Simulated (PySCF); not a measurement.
B(H)3(HNMe2) cation (C2H10BN), SMILES B.CNC (of its parts, which are bonded in the computed structure), charge +1, multiplicity 2. Atoms are numbered in the order given.

```xyz
14

B      1.1678     0.3234     0.9000
H      2.1826    -0.4330     0.6650
H      2.0846     0.5925     0.0381
H      1.1422     0.9306     1.9231
C     -0.0045    -1.1472    -0.8530
N     -0.1531    -0.1596     0.2664
C     -0.9982     1.0257    -0.1366
H     -0.9982    -1.4581    -1.2001
H      0.5373    -0.6669    -1.6785
H      0.5540    -2.0217    -0.4955
H     -0.6663    -0.6300     1.0250
H     -1.9768     0.6657    -0.4805
H     -0.4897     1.5587    -0.9501
H     -1.1202     1.6911     0.7270
```
Charge +1, spin multiplicity 2.

The structure is a stationary point at B3LYP-D3(BJ)/def2-SVP. The spin state was assumed, not searched. The isomer is the one that the SMILES or the coordinates give; other isomers of the formula were not compared.

Calculation: PBE/def2-TZVP (PySCF).

ESP charges are fitted to the potential on shells at 1.4 to 2.0 van der Waals radii. Atomic charges (e):

```
atom  ESP fit  meta-Löwdin  Mulliken  Löwdin  Mulliken spin
----  -------  -----------  --------  ------  -------------
B1      -0.26        -0.17     -0.18   -0.46           0.58
H2       0.20         0.20      0.18    0.24           0.22
H3       0.21         0.20      0.18    0.24           0.21
H4       0.08         0.08      0.10    0.08          -0.02
C5      -0.53        -0.26     -0.32   -0.23           0.00
N6       0.09        -0.04     -0.03    0.22          -0.02
C7      -0.54        -0.25     -0.31   -0.22           0.01
H8       0.23         0.16      0.18    0.14           0.00
H9       0.23         0.15      0.18    0.15           0.00
H10      0.22         0.16      0.19    0.15           0.00
H11      0.36         0.29      0.27    0.25           0.01
H12      0.23         0.16      0.18    0.14           0.01
H13      0.25         0.16      0.18    0.15           0.00
H14      0.24         0.17      0.19    0.15           0.00
```

Computed Mayer and Wiberg (Löwdin basis) orders of the bonds:
```csv
bond,Mayer,Wiberg
B1–H2,0.68,0.67
B1–H3,0.69,0.68
B1–H4,0.98,0.92
B1–N6,0.91,1.18
C5–N6,0.92,1.17
N6–C7,0.92,1.14
C5–H8,0.95,0.91
C5–H9,0.95,0.90
C5–H10,0.94,0.90
N6–H11,0.87,0.77
C7–H12,0.94,0.90
C7–H13,0.95,0.90
C7–H14,0.94,0.90
```
